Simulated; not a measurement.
Bk2+, 95 electrons, occupied as [Rn] 5f9. Calculated with a radial shooting solver on a logarithmic mesh with Libxc functionals: Dirac Kohn-Sham, PBE, spin-unpolarised, spherical densities, finite nucleus; open shells fill j = l - 1/2 first; Fermi nuclear charge, rms radius 5.82 fm (estimated from 0.836 A^(1/3) + 0.57 fm).

Normalised radial functions P(r) = r R(r) (large component), r in bohr:

| r | 5d3/2 | 5f5/2 |
|---|---|---|
| 0.001946 | 0.0004 | 0.0000 |
| 0.002616 | 0.0008 | 0.0000 |
| 0.003517 | 0.0016 | 0.0000 |
| 0.004729 | 0.0032 | 0.0000 |
| 0.006358 | 0.0063 | 0.0000 |
| 0.00848 | 0.0123 | 0.0001 |
| 0.0114 | 0.0243 | 0.0003 |
| 0.01533 | 0.0472 | 0.0009 |
| 0.02061 | 0.0892 | 0.0025 |
| 0.02771 | 0.1604 | 0.0067 |
| 0.03725 | 0.2687 | 0.0169 |
| 0.05008 | 0.4047 | 0.0403 |
| 0.06733 | 0.5187 | 0.0890 |
| 0.09053 | 0.5051 | 0.1770 |
| 0.1207 | 0.2548 | 0.3035 |
| 0.1623 | -0.2405 | 0.4426 |
| 0.2183 | -0.6934 | 0.5010 |
| 0.2934 | -0.6415 | 0.3615 |
| 0.3945 | 0.0759 | -0.0189 |
| 0.5304 | 0.9726 | -0.5170 |
| 0.7131 | 1.3331 | -0.8894 |
| 0.9588 | 1.0095 | -0.9680 |
| 1.289 | 0.4786 | -0.8006 |
| 1.719 | 0.1475 | -0.5488 |
| 2.312 | 0.0258 | -0.3129 |
| 3.108 | 0.0023 | -0.1478 |
| 4.178 | 0.0001 | -0.0545 |
| 5.618 | 0.0000 | -0.0137 |

5d3/2: eigenvalue -141.37 eV, 2 radial nodes at r = 0.142, 0.385 bohr, <r> = 0.775 bohr, 90 % of the charge inside 1.13 bohr. 5f5/2: eigenvalue -18.030 eV, 1 radial node at r = 0.390 bohr, <r> = 1.21 bohr, 90 % of the charge inside 1.97 bohr.

Time and hardware: the run behind this took 0.26 s (wall time) on one thread (processor not recorded).
